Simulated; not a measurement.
The numbers below are computed, except where a source is named.
Db2+, configuration [Rn] 5f14 6d2 7s1.

Level of theory: scalar-relativistic Kohn-Sham, exchange-only LDA, spin-polarised, spherical densities, point nucleus; open shells are filled with parallel spins first (spin-orbit coupling, left out, can overturn this in heavy ions) (a radial shooting solver on a logarithmic mesh with Libxc functionals).

Energy parts (Ry):
| part | energy |
|---|---|
| total | -78976.8844 |
| kinetic | 100355.7263 |
| electron-nucleus | -206749.6235 |
| Hartree | 28564.3988 |
| exchange | -1147.3860 |

Orbitals (lengths in bohr, moments of r in powers of bohr; r(max) is where P^2 peaks):
orbital  occ.  eigenvalue (Ry)      <r^2>    r(max)
1s up       1        -11926.80  0.0001743  0.006172
1s down     1        -11926.80  0.0001743  0.006172
2s up       1        -2354.846   0.002560   0.03866
2s down     1        -2354.843   0.002560   0.03866
2p up       3        -1838.120   0.002516   0.03477
2p down     3        -1838.117   0.002516   0.03477
3s up       1        -619.5526    0.01653    0.1109
3s down     1        -619.5515    0.01653    0.1109
3p up       3        -480.4505    0.01902    0.1176
3p down     3        -480.4494    0.01902    0.1176
3d up       5        -385.7186    0.01607   0.09689
3d down     5        -385.7167    0.01607   0.09689
4s up       1        -170.6736    0.07443    0.2458
4s down     1        -170.6709    0.07443    0.2458
4p up       3        -125.6142    0.09140    0.2705
4p down     3        -125.6115    0.09139    0.2705
4d up       5        -89.53776    0.09856    0.2729
4d down     5        -89.53464    0.09855    0.2729
4f up       7        -54.22805    0.09114    0.2314
4f down     7        -54.22531    0.09114    0.2314
5s up       1        -41.86977     0.2954    0.4948
5s down     1        -41.86461     0.2954    0.4948
5p up       3        -27.16361     0.3900    0.5604
5p down     3        -27.15870     0.3899    0.5604
5d up       5        -14.47406     0.5171    0.6210
5d down     5        -14.46770     0.5166    0.6210
6s up       1         -7.41853      1.372     1.019
6s down     1         -7.37656      1.359     1.018
6p up       3         -3.93655      2.246     1.251
6p down     3         -3.84431      2.185     1.244
5f up       7         -2.90993     0.9744    0.7230
5f down     7         -2.88536     0.9533    0.7223
7s up       1         -1.54803      8.395     2.471
6d up       2         -1.37155      5.524     1.784
7s down     0         -1.30753      8.553     2.438
6d down     0         -1.17749      5.267     1.729

The highest occupied level is 6d up at -18.661 eV. For comparison, the ionisation energy in NIST's Atomic Spectra Database is 23 eV (theoretical). In exact Kohn-Sham theory the highest level is minus the ionisation energy, but local and semilocal functionals leave it too shallow, through self-interaction and a potential that decays too fast; potentials with the right tail come closer. Summed over all electrons, <r^2> = 60.35 bohr^2, which gives a Langevin (diamagnetic) susceptibility term of -47.8 x 10^-6 cm^3/mol. The density falls to 0.001 e/bohr^3 at r = 4.11 bohr. Spin moment in Bohr magnetons: 3.

Run time: the run behind this took 0.42 s of wall time on one thread (processor not recorded).
